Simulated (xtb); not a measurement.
The xtb input:
```
$ xtb mol.xyz --gfn 2 --uhf 1 --opt vtight --json

# file mol.xyz
4

O      1.31794770    -0.63400052     0.02123102
C      0.55067003     0.25500351     0.21429167
O     -0.64022232     0.53953085     0.08403935
H     -1.16430820    -0.13866430    -0.32431810
```

Problem. Predict the total energy at the end of the optimisation from xtb with GFN2-xTB.

Solution. -10.694643 Ha

Problem. What dipole moment does GFN2-xTB give?

Solution. 2.56 D
